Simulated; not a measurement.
The numbers below are computed, except where a source is named.
Fr IV, configuration [Hg] 6p(1/2: 1, 3/2: 3) (the NIST ground configuration). Level of theory: Dirac Kohn-Sham, PBE, spin-unpolarised, spherical densities, finite nucleus; Fermi nuclear charge, rms radius 5.6951 fm (a radial shooting solver on a logarithmic mesh with Libxc functionals).

Normalised radial functions P(r) = r R(r) (large component), r in bohr:

```
   r/bohr * 5p1/2, o 6s1/2, + 6p1/2 (the largest magnitude, 1.35, reaches the edge; | marks zero, & curves that meet)
 0.001045                             &o
 0.001405                             &o
 0.001905                             +*o
 0.002561                             +*o
 0.003443                             |&o
 0.004629                             |+&
 0.006223                             |+&
 0.008367                             |+o*
  0.01125                             |o+  *
  0.01524                             o +   *
   0.0205                            o|  +   *
  0.02756                           o |  +    *
  0.03705                          o  |  +  *
  0.04981                          o  |+ *
  0.06697                          * +o
  0.09004                    *    +   |  o
    0.122                   *     +   |    o
   0.1641                           *+| o
   0.2206                        o    |   +      *
   0.2966                       o     |     +        *
   0.3987                             & *
   0.5361           *         +       |        o
   0.7207  *                  +       |       o
   0.9768         *              o    | +
    1.313             o      *        |            +
    1.766           o               * |                +
    2.374                  o          *            +
    3.192                         o   *     +
    4.291                            o* +
    5.769                             &
```

5p1/2: eigenvalue -197.91 eV, 3 radial nodes at r = 0.0576, 0.171, 0.413 bohr, <r> = 0.789 bohr, 90 % of the charge inside 1.13 bohr. 6s1/2: eigenvalue -54.601 eV, 5 radial nodes at r = 0.0170, 0.0691, 0.178, 0.395, 0.881 bohr, <r> = 1.71 bohr, 90 % of the charge inside 2.43 bohr. 6p1/2: eigenvalue -41.004 eV, 4 radial nodes at r = 0.0574, 0.169, 0.399, 0.934 bohr, <r> = 1.92 bohr, 90 % of the charge inside 2.76 bohr.

Run time: the run behind this took 0.23 s of wall time on one thread (processor not recorded).
